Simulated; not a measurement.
Cn0.875+, 111.125 electrons, occupied as [Hg] 5f14 6p5.125 6d10 7s2 (fractional occupations, a model configuration). Method: scalar-relativistic Kohn-Sham, r2SCAN, spin-unpolarised, spherical densities, finite nucleus; meta-GGA in the generalised Kohn-Sham scheme; Fermi nuclear charge, rms radius 6.07 fm (estimated from 0.836 A^(1/3) + 0.57 fm); computed with a radial shooting solver on a logarithmic mesh with Libxc functionals.

Unscreened Slater integrals over Kohn-Sham orbitals (eV).

F0(7s,7s): 10.706
F0(7s,6d): 12.079
G2(7s,6d): 4.1599
F0(7s,6p): 12.993
G1(7s,6p): 1.5113
F0(7s,5f): 13.688
G3(7s,5f): 0.59527
F0(6d,6d): 14.845
F2(6d,6d): 7.8635
F4(6d,6d): 5.2627
F0(6d,6p): 17.062
F2(6d,6p): 8.3699
G1(6d,6p): 9.4143
G3(6d,6p): 5.9319
F0(6d,5f): 18.643
F2(6d,5f): 5.5412
F4(6d,5f): 2.7533
G1(6d,5f): 1.8086
G3(6d,5f): 1.6573
G5(6d,5f): 1.3482
F0(6p,6p): 21.044
F2(6p,6p): 11.528
F0(6p,5f): 24.711
F2(6p,5f): 9.9640
G2(6p,5f): 4.6688
G4(6p,5f): 3.7553
F0(5f,5f): 34.682
F2(5f,5f): 17.724
F4(5f,5f): 11.847
F6(5f,5f): 8.8180

Derived for the open shells (J is the average intra-shell exchange parameter used in DFT+U). 6p: J = F2/5 = 2.306 eV.

Cost: the run behind this took 0.14 s of wall time on one thread (processor not recorded).
